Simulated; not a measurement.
Reactions of `CCC(C)N`.

Isolated molecules relaxed with PBE0-D4/def2-TZVP; ΔE leaves out vibrations. CBS: MP2 limit from def2 TZ/QZ plus the TZ coupled-cluster correction, frozen cores. This one scheme is used for every species. Functionals use def2-TZVPP. For Ge outer-core shells are correlated without core-valence functions, which leaves a few kJ/mol of doubt a bond. Scalar relativity is left out up to krypton. Each species was taken in one conformer, which may not be the lowest.

| reaction | CCSD(T)/CBS(def2) (kcal/mol) |
| --- | --- |
| `CCC(C)N` + `CC(=O)CC(C)=O` → `CCC(C(C)=O)C(C)=O` + `CCN` | ? |
| `CCC(C)N` + `[OH][GeH]([F])[F]` → `CC[O][GeH]([F])[F]` + `CCN` | 14.5 |
| `CCC(C)N` + `C=C(N)N` → `C=C(N)NC` + `CC(C)N` | 7.8 |
| `CCC(C)N` + `F[C]1(S)[NH][AlH]1` → `CS[C]1(F)[NH][AlH]1` + `CC(C)N` | -0.2 |
| `CCC(C)N` + H₂S → `CC(N)S` + `CC` | ? |
| `CCC(C)N` + `CCC(C)O` → `CC[C@H](C)O[C@@H](C)CC` + NH₃ | -2.4 |
| `CCC(C)N` + HCl → `CCC(C)Cl` + NH₃ | ? |
| `CCC(C)N` + `N[SiH](O)O` → `CN[SiH](O)O` + `CCCN` | 12.2 |
| `CCC(C)N` + `[NH2][Al]([NH2])[OH]` → `C[NH][Al]([NH2])[OH]` + `CCCN` | 13.7 |

Problem. Fill in the missing values. (Estimate.)

Solution. Computed: `CCC(C)N` + `CC(=O)CC(C)=O` → `CCC(C(C)=O)C(C)=O` + `CCN`: +1.4 kcal/mol; `CCC(C)N` + H₂S → `CC(N)S` + `CC`: +3.6 kcal/mol; `CCC(C)N` + HCl → `CCC(C)Cl` + NH₃: -5.5 kcal/mol.

Largest T1 diagnostic: 0.015, for `F[C]1(S)[NH][AlH]1`.

Wall-clock times of runs on species here: PBE0-D4/def2-TZVP vibrational analysis (19 runs), 1.5 s to 5.2 min each. They ran on 2 to 8 threads of various AMD EPYC, Arm Neoverse and Intel Xeon processors (where recorded), plus one NVIDIA H100 GPU for one of the runs. Some shared hosts and GPUs; development build.
